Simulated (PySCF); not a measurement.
PySCF input (HF/def2-TZVPD):

```python
from pyscf import gto, scf, dft

mol = gto.M(
    atom='''
    Si   -0.07963591   -0.12208754    0.36432648
    O     1.34571780   -0.55284788    0.02732197
    F    -1.07231551    0.68133429   -0.59101628
    ''',
    basis='def2-tzvpd',
    charge=0,
    spin=1,
    verbose=4,
)

mf = scf.UHF(mol).density_fit(auxbasis='def2-universal-jkfit')
mf.conv_tol = 1e-9
mf.max_cycle = 100
mf.max_memory = 1500
mf.kernel()
if not mf.converged:
    mf = mf.newton()
    mf.kernel(mf.make_rdm1())
for _ in range(2):
    mo, _, stable, _ = mf.stability(return_status=True)
    if stable:
        break
    mf.kernel(mf.make_rdm1(mo, mf.mo_occ))
mf.analyze()
```

End of the output:

```
Extra cycle  E= -463.348434179731  delta_E= -6.53e-11  |g|= 4.76e-06  |ddm|= 7.39e-06
converged SCF energy = -463.348434179731  <S^2> = 0.76582853  2S+1 = 2.0157664
uhf_internal: lowest eigs of H = [0.11559434 0.16711592 0.22084589]
<class 'pyscf.df.df_jk.DFUHF'> wavefunction is stable in the internal stability analysis
**** SCF Summaries ****
Total Energy =                        -463.348434179731157
Nuclear Repulsion Energy =              94.312382387696715
One-electron Energy =                 -831.585827906744498
Two-electron Energy =                  273.925011339316541
Two-electron Coulomb Energy =          312.685950856446254
DFT Exchange-Correlation Energy =      -38.760939517129714
HOMO-LUMO gap [eV] =                    11.120422192985650
**** MO energy ****
                             alpha | beta                alpha | beta
MO #1   energy= -68.8797659249495  | -68.8738366472154  occ= 1 | 1
MO #2   energy= -26.3462634009121  | -26.3412994114436  occ= 1 | 1
MO #3   energy= -20.5505681196296  | -20.5402028720387  occ= 1 | 1
MO #4   energy= -6.22424387156278  | -6.21418482330961  occ= 1 | 1
MO #5   energy= -4.33182382549793  | -4.32314221444102  occ= 1 | 1
MO #6   energy= -4.32784534468181  | -4.32240309353263  occ= 1 | 1
MO #7   energy= -4.32540211928614  | -4.31471638534992  occ= 1 | 1
MO #8   energy= -1.64698922314296  | -1.63172399651729  occ= 1 | 1
MO #9   energy= -1.28965744436715  | -1.25151565851646  occ= 1 | 1
MO #10  energy= -0.809442110602575 | -0.778361960868828 occ= 1 | 1
MO #11  energy= -0.720264586961626 | -0.709962918047805 occ= 1 | 1
MO #12  energy= -0.712922202476862 | -0.707586043373482 occ= 1 | 1
MO #13  energy= -0.619388128112057 | -0.548131933536368 occ= 1 | 1
MO #14  energy= -0.508317181997708 | -0.485294162322455 occ= 1 | 1
MO #15  energy= -0.486452216417689 | -0.47086269277561  occ= 1 | 1
MO #16  energy= -0.443232137843415 | -0.0345641565501325 occ= 1 | 0
MO #17  energy= 0.0245088839463282 | 0.0655751471610211 occ= 0 | 0
MO #18  energy= 0.0598172286933057 | 0.0801697666061192 occ= 0 | 0
MO #19  energy= 0.0892141373110022 | 0.0997240358626077 occ= 0 | 0
MO #20  energy= 0.0969065262013215 | 0.104686202025984  occ= 0 | 0
MO #21  energy= 0.133162268430688  | 0.14225506935216   occ= 0 | 0
MO #22  energy= 0.137869006348709  | 0.145421903716336  occ= 0 | 0
MO #23  energy= 0.139057349189382  | 0.147734758673722  occ= 0 | 0
MO #24  energy= 0.157894469571747  | 0.163450758468095  occ= 0 | 0
MO #25  energy= 0.162988837089332  | 0.165566110676043  occ= 0 | 0
MO #26  energy= 0.178850610890811  | 0.181617271626395  occ= 0 | 0
MO #27  energy= 0.208815885562493  | 0.215175256801618  occ= 0 | 0
MO #28  energy= 0.217769541944331  | 0.224107942396797  occ= 0 | 0
MO #29  energy= 0.227267472218127  | 0.228662272165615  occ= 0 | 0
MO #30  energy= 0.251299475795933  | 0.260904623509838  occ= 0 | 0
MO #31  energy= 0.254054524322564  | 0.268737426102805  occ= 0 | 0
MO #32  energy= 0.32598562871382   | 0.339781169437586  occ= 0 | 0
MO #33  energy= 0.35939141674986   | 0.381326241586617  occ= 0 | 0
MO #34  energy= 0.386817359057517  | 0.406192172501669  occ= 0 | 0
MO #35  energy= 0.40793032638347   | 0.428621509765132  occ= 0 | 0
MO #36  energy= 0.414176870960724  | 0.442734730101111  occ= 0 | 0
MO #37  energy= 0.440486991003736  | 0.453627775417355  occ= 0 | 0
MO #38  energy= 0.474707684399024  | 0.484192986776482  occ= 0 | 0
MO #39  energy= 0.497882685188358  | 0.503193896083731  occ= 0 | 0
MO #40  energy= 0.528939048438789  | 0.537627172663938  occ= 0 | 0
MO #41  energy= 0.583772813837939  | 0.593280961270713  occ= 0 | 0
MO #42  energy= 0.587457443886145  | 0.598012862923272  occ= 0 | 0
MO #43  energy= 0.642823462838923  | 0.64847518721717   occ= 0 | 0
MO #44  energy= 0.651509476703341  | 0.653796725263441  occ= 0 | 0
MO #45  energy= 0.654209034614686  | 0.659378049032484  occ= 0 | 0
MO #46  energy= 0.671945032627146  | 0.681920718631503  occ= 0 | 0
MO #47  energy= 0.67972093216227   | 0.683195003105438  occ= 0 | 0
MO #48  energy= 0.724720649484694  | 0.740233203301806  occ= 0 | 0
MO #49  energy= 0.738753751493822  | 0.744184713517612  occ= 0 | 0
MO #50  energy= 0.766051489230215  | 0.775973028334499  occ= 0 | 0
MO #51  energy= 0.821716731542232  | 0.831126134517491  occ= 0 | 0
MO #52  energy= 0.886930867352585  | 0.898648525576949  occ= 0 | 0
MO #53  energy= 0.938087854754297  | 0.941401722043153  occ= 0 | 0
MO #54  energy= 0.988069046498091  | 0.995000285488697  occ= 0 | 0
MO #55  energy= 1.03173680072963   | 1.04051648255609   occ= 0 | 0
MO #56  energy= 1.03734744213743   | 1.04228754220025   occ= 0 | 0
MO #57  energy= 1.10296480842364   | 1.1129328941592    occ= 0 | 0
MO #58  energy= 1.11654704135074   | 1.12420307720513   occ= 0 | 0
MO #59  energy= 1.21258485735725   | 1.22550999819445   occ= 0 | 0
MO #60  energy= 1.21748645322141   | 1.22825241053495   occ= 0 | 0
MO #61  energy= 1.23707766635679   | 1.24157242721578   occ= 0 | 0
MO #62  energy= 1.24781968319727   | 1.25132964735209   occ= 0 | 0
MO #63  energy= 1.26856136049338   | 1.27990804582256   occ= 0 | 0
MO #64  energy= 1.27905607727995   | 1.31002029214797   occ= 0 | 0
MO #65  energy= 1.30268632559657   | 1.32705916474548   occ= 0 | 0
MO #66  energy= 1.33455323711594   | 1.36256030020129   occ= 0 | 0
MO #67  energy= 1.37710504286741   | 1.38608850640238   occ= 0 | 0
MO #68  energy= 1.45405759120479   | 1.45914847135845   occ= 0 | 0
MO #69  energy= 1.52311379816031   | 1.53374173375312   occ= 0 | 0
MO #70  energy= 1.55803809291533   | 1.56494231338302   occ= 0 | 0
MO #71  energy= 1.63634729183851   | 1.65886638306774   occ= 0 | 0
MO #72  energy= 1.70143348627544   | 1.71092088970304   occ= 0 | 0
MO #73  energy= 1.70339119346465   | 1.72646035192117   occ= 0 | 0
MO #74  energy= 1.84901496391866   | 1.86365380486966   occ= 0 | 0
MO #75  energy= 2.02877426622184   | 2.03825981134308   occ= 0 | 0
MO #76  energy= 2.09390145463633   | 2.099038084981     occ= 0 | 0
MO #77  energy= 2.19628961752301   | 2.20333195066652   occ= 0 | 0
MO #78  energy= 2.35829386655865   | 2.36775948254847   occ= 0 | 0
MO #79  energy= 2.38451464411294   | 2.3996480975297    occ= 0 | 0
MO #80  energy= 2.5628526932072    | 2.56627762529721   occ= 0 | 0
MO #81  energy= 2.57238693499256   | 2.57468165082787   occ= 0 | 0
MO #82  energy= 2.64232892248726   | 2.66115292467013   occ= 0 | 0
MO #83  energy= 2.7401401019291    | 2.7451550849249    occ= 0 | 0
MO #84  energy= 2.8542976185       | 2.86464701004569   occ= 0 | 0
MO #85  energy= 3.07051590734559   | 3.07766342856377   occ= 0 | 0
MO #86  energy= 3.23996915961952   | 3.24279542391932   occ= 0 | 0
MO #87  energy= 3.38487557405495   | 3.3967641793291    occ= 0 | 0
MO #88  energy= 3.46246867046216   | 3.47728785115972   occ= 0 | 0
MO #89  energy= 3.79098951068598   | 3.79269354480737   occ= 0 | 0
MO #90  energy= 3.90171683510619   | 3.90774307518108   occ= 0 | 0
MO #91  energy= 4.14891105109121   | 4.16554021893785   occ= 0 | 0
MO #92  energy= 4.29949770712211   | 4.30847564304644   occ= 0 | 0
MO #93  energy= 4.63673447930621   | 4.64438329633829   occ= 0 | 0
MO #94  energy= 5.61441310018195   | 5.61776006954726   occ= 0 | 0
MO #95  energy= 5.61587179237395   | 5.61884755676845   occ= 0 | 0
MO #96  energy= 5.68228367939394   | 5.69150463739864   occ= 0 | 0
MO #97  energy= 5.70673563284902   | 5.71618308602969   occ= 0 | 0
MO #98  energy= 5.74632899750813   | 5.75740447923582   occ= 0 | 0
MO #99  energy= 5.7824408083217    | 5.79761575110298   occ= 0 | 0
MO #100 energy= 5.90956043996486   | 5.92584478097827   occ= 0 | 0
MO #101 energy= 6.66185590240279   | 6.66723345245693   occ= 0 | 0
MO #102 energy= 6.78900200456032   | 6.80166072882736   occ= 0 | 0
MO #103 energy= 6.95180947703658   | 6.961097481012     occ= 0 | 0
MO #104 energy= 6.97508262155656   | 6.9838926326441    occ= 0 | 0
[...]
```
